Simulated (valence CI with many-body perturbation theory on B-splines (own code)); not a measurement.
## E1 transitions of Hs IV

Method: relativistic CI+MBPT: five valence electrons over a frozen Dirac-Fock core [Rn] 5f14, a basis of 7 s, 7 p, 8 d, 6 f, 4 g, 1 h functions for each j, with the one-electron correlation potential Σ1, the two-electron term Σ2, the three-electron term Σ3, Breit, model QED; selected CI, second order for the rest, scaled by the run's own slope (own B-spline code, finite nucleus).

No measured levels were compared; by estimate terms of the open shell hold to 2 to 4 % of their energy, and close levels can change places; different configurations can be misplaced against each other by 1,000 to 8,000 cm⁻¹. Among the levels kept, up to 2500 cm⁻¹ of a level comes from second order outside the variational space, and about a tenth of that is noise between levels of different J, which matters for small intervals.

Lines 201 to 250 of 581 in falling wavelength, among levels below 125075 cm⁻¹, chosen from the strongest by gf and those to the six lowest levels. Wavelengths and rates use the calculated energies, so an error of 2000 cm⁻¹ moves a line at 1302 Å by 2.6 % and its rate by three times that or more. Electric multipoles are in the length gauge, E1 and E2 with the static RPA response of the core. Weak lines are less certain than strong ones. Lines between different terms over intervals too small for the method are left out, as are lines whose strength nearly cancels. Where a level lies close to another of its J and parity, the split of strength between their lines is uncertain. The highest levels of a list are the least certain.

Levels are named by their leading jj configuration (3d3/2^4 stands for four electrons in 3d with j = 3/2), which in mixed levels can hold well under half, so a name can repeat and another be missing. Letters in brackets count levels of one name in rising energy.

| λ vac (Å) | Upper | Lower | A (s⁻¹) | S (a.u.) |
| --- | --- | --- | --- | --- |
| 1302 | (6d3/2^3 7s 7p3/2) J=7/2 | (6d3/2^2 6d5/2^2 7s) J=7/2 [c] | 3.49e+07 | 3.04e-01 |
| 1302 | (6d3/2^2 6d5/2^2 7p1/2) J=13/2 | (6d3/2^3 6d5/2^2) J=11/2 | 1.58e+08 | 2.41e+00 |
| 1299 | (6d3/2^2 6d5/2 7s 7p1/2) J=7/2 [a] | (6d3/2^3 6d5/2 7s) J=5/2 [a] | 1.33e+08 | 1.15e+00 |
| 1298 | (6d3/2 6d5/2^2 7s 7p1/2) J=9/2 [a] | (6d3/2^2 6d5/2^2 7s) J=11/2 [a] | 5.10e+07 | 5.51e-01 |
| 1298 | (6d3/2^2 6d5/2^2 7p1/2) J=5/2 [f] | (6d3/2^2 6d5/2^2 7s) J=3/2 [a] | 5.21e+07 | 3.37e-01 |
| 1298 | (6d3/2^3 7s 7p1/2) J=1/2 | (6d3/2^3 6d5/2 7s) J=3/2 [a] | 2.61e+07 | 5.63e-02 |
| 1296 | (6d3/2^2 6d5/2^2 7p1/2) J=5/2 [d] | (6d3/2^3 6d5/2 7s) J=7/2 [b] | 1.31e+08 | 8.42e-01 |
| 1295 | (6d3/2^2 6d5/2^2 7p1/2) J=11/2 [b] | (6d3/2^2 6d5/2^2 7s) J=9/2 [a] | 4.19e+07 | 5.38e-01 |
| 1295 | (6d3/2^2 6d5/2 7s 7p1/2) J=3/2 [b] | (6d3/2^3 6d5/2^2) J=5/2 [a] | 2.88e+07 | 1.24e-01 |
| 1295 | (6d3/2^3 6d5/2 7p3/2) J=1/2 [c] | (6d3/2^2 6d5/2^2 7s) J=3/2 [c] | 1.50e+08 | 3.21e-01 |
| 1294 | (6d3/2 6d5/2^3 7p1/2) J=9/2 [a] | (6d3/2^2 6d5/2^2 7s) J=9/2 [b] | 3.13e+07 | 3.35e-01 |
| 1293 | (6d3/2^2 6d5/2^2 7p1/2) J=7/2 [c] | (6d3/2^3 6d5/2^2) J=9/2 | 5.92e+07 | 5.05e-01 |
| 1287 | (6d3/2 6d5/2^3 7p1/2) J=9/2 [a] | (6d3/2^2 6d5/2^2 7s) J=7/2 [a] | 5.46e+07 | 5.75e-01 |
| 1287 | (6d3/2^2 6d5/2^2 7p1/2) J=7/2 [b] | (6d3/2^3 6d5/2 7s) J=9/2 | 4.83e+07 | 4.06e-01 |
| 1287 | (6d3/2 6d5/2^3 7p1/2) J=9/2 [b] | (6d3/2^2 6d5/2^2 7s) J=7/2 [b] | 5.06e+07 | 5.32e-01 |
| 1287 | (6d3/2^2 6d5/2 7s 7p1/2) J=3/2 [c] | (6d3/2^3 6d5/2^2) J=5/2 [b] | 6.93e+07 | 2.91e-01 |
| 1286 | (6d3/2^3 7s 7p1/2) J=3/2 [b] | (6d3/2^3 6d5/2 7s) J=3/2 [a] | 6.42e+07 | 2.69e-01 |
| 1286 | (6d3/2^3 6d5/2 7p3/2) J=5/2 [b] | (6d3/2^2 6d5/2^2 7s) J=3/2 [b] | 7.23e+07 | 4.55e-01 |
| 1285 | (6d3/2^2 6d5/2 7s 7p1/2) J=9/2 [a] | (6d3/2^3 6d5/2 7s) J=7/2 [a] | 1.69e+08 | 1.77e+00 |
| 1277 | (6d3/2^2 6d5/2^2 7p1/2) J=3/2 [b] | (6d3/2^2 6d5/2^2 7s) J=5/2 [b] | 9.20e+07 | 3.79e-01 |
| 1277 | (6d3/2 6d5/2^2 7s 7p1/2) J=11/2 | (6d3/2^2 6d5/2^2 7s) J=13/2 | 8.13e+07 | 1.00e+00 |
| 1276 | (6d3/2^2 6d5/2 7s 7p1/2) J=7/2 [d] | (6d3/2^2 6d5/2^2 7s) J=7/2 [a] | 5.36e+07 | 4.39e-01 |
| 1271 | (6d3/2^3 6d5/2 7p1/2) J=5/2 [b] | (6d3/2^3 6d5/2 7s) J=3/2 [a] | 1.75e+07 | 1.06e-01 |
| 1268 | (6d3/2 6d5/2^3 7p1/2) J=7/2 [a] | (6d3/2^2 6d5/2^2 7s) J=5/2 [b] | 6.02e+07 | 4.84e-01 |
| 1266 | (6d3/2^2 6d5/2^2 7p1/2) J=9/2 [b] | (6d3/2^3 6d5/2 7s) J=7/2 [b] | 1.34e+08 | 1.34e+00 |
| 1264 | (6d3/2 6d5/2^2 7s 7p1/2) J=9/2 [a] | (6d3/2^3 6d5/2^2) J=7/2 [b] | 8.07e+07 | 8.05e-01 |
| 1264 | (6d3/2^2 6d5/2^2 7p1/2) J=7/2 [a] | (6d3/2^3 6d5/2^2) J=5/2 [a] | 7.77e+07 | 6.19e-01 |
| 1264 | (6d3/2^2 6d5/2^2 7p1/2) J=5/2 [d] | (6d3/2^3 7s^2) J=3/2 | 4.98e+07 | 2.97e-01 |
| 1263 | (6d3/2^2 6d5/2^2 7p1/2) J=7/2 [b] | (6d3/2^3 6d5/2 7s) J=7/2 [a] | 4.44e+07 | 3.53e-01 |
| 1262 | (6d3/2^2 6d5/2 7s 7p1/2) J=9/2 [b] | (6d3/2^3 6d5/2^2) J=7/2 [a] | 6.15e+07 | 6.10e-01 |
| 1255 | (6d3/2 6d5/2^3 7p1/2) J=9/2 [a] | (6d3/2^2 6d5/2^2 7s) J=11/2 [a] | 1.82e+08 | 1.77e+00 |
| 1255 | (6d3/2^2 6d5/2 7s 7p1/2) J=5/2 [a] | (6d3/2^3 6d5/2 7s) J=7/2 [a] | 1.51e+08 | 8.87e-01 |
| 1253 | (6d3/2^2 6d5/2^2 7p1/2) J=7/2 [c] | (6d3/2^3 6d5/2 7s) J=7/2 [b] | 4.65e+07 | 3.61e-01 |
| 1248 | (6d3/2 6d5/2^3 7p1/2) J=9/2 [b] | (6d3/2^2 6d5/2^3) J=11/2 | 6.34e+07 | 6.08e-01 |
| 1248 | (6d3/2^2 6d5/2^2 7p1/2) J=3/2 [a] | (6d3/2^3 6d5/2 7s) J=1/2 | 8.76e+07 | 3.36e-01 |
| 1246 | (6d3/2 6d5/2^3 7p1/2) J=3/2 [b] | (6d3/2^2 6d5/2^2 7s) J=1/2 [b] | 1.24e+08 | 4.74e-01 |
| 1246 | (6d3/2^2 6d5/2 7s 7p1/2) J=5/2 [a] | (6d3/2^3 6d5/2^2) J=3/2 [a] | 9.23e+06 | 5.28e-02 |
| 1245 | (6d3/2^3 6d5/2 7p3/2) J=3/2 [b] | (6d3/2^2 6d5/2 7s^2) J=5/2 | 1.12e+08 | 4.25e-01 |
| 1243 | (6d3/2^3 6d5/2 7p1/2) J=3/2 [b] | (6d3/2^4 7s) J=1/2 | 2.13e+07 | 8.08e-02 |
| 1241 | (6d3/2 6d5/2^2 7s 7p1/2) J=9/2 [b] | (6d3/2^2 6d5/2^2 7s) J=7/2 [a] | 6.31e+07 | 5.96e-01 |
| 1241 | (6d3/2^2 6d5/2 7s 7p1/2) J=9/2 [c] | (6d3/2^3 6d5/2^2) J=11/2 | 4.25e+07 | 4.01e-01 |
| 1241 | (6d3/2 6d5/2^3 7p1/2) J=5/2 | (6d3/2^3 6d5/2^2) J=3/2 [b] | 1.38e+08 | 7.81e-01 |
| 1238 | (6d3/2^2 6d5/2^2 7p1/2) J=9/2 [b] | (6d3/2^3 6d5/2^2) J=7/2 [a] | 1.78e+08 | 1.67e+00 |
| 1237 | (6d3/2^3 6d5/2 7p3/2) J=3/2 [c] | (6d3/2^2 6d5/2 7s^2) J=5/2 | 1.14e+08 | 4.26e-01 |
| 1235 | (6d3/2^2 6d5/2 7s 7p1/2) J=5/2 [e] | (6d3/2^2 6d5/2^3) J=7/2 [a] | 1.19e+08 | 6.62e-01 |
| 1235 | (6d3/2 6d5/2^3 7p1/2) J=7/2 [c] | (6d3/2^2 6d5/2^2 7s) J=9/2 [b] | 1.63e+08 | 1.21e+00 |
| 1234 | (6d3/2^2 6d5/2^2 7p1/2) J=3/2 [a] | (6d3/2^3 6d5/2^2) J=3/2 [a] | 1.32e+08 | 4.91e-01 |
| 1233 | (6d3/2^2 6d5/2 7s 7p1/2) J=7/2 [d] | (6d3/2^2 6d5/2^3) J=7/2 [b] | 3.85e+07 | 2.85e-01 |
| 1232 | (6d3/2 6d5/2^2 7s 7p1/2) J=5/2 | (6d3/2^2 6d5/2^2 7s) J=3/2 [b] | 9.07e+07 | 5.02e-01 |
| 1232 | (6d3/2^2 6d5/2 7s 7p1/2) J=7/2 [b] | (6d3/2^3 6d5/2 7s) J=9/2 | 2.60e+08 | 1.92e+00 |

Timing: the calculation behind this took 15 min on one thread of Intel Xeon at 2.3 GHz. The host was shared, so the time is rough.
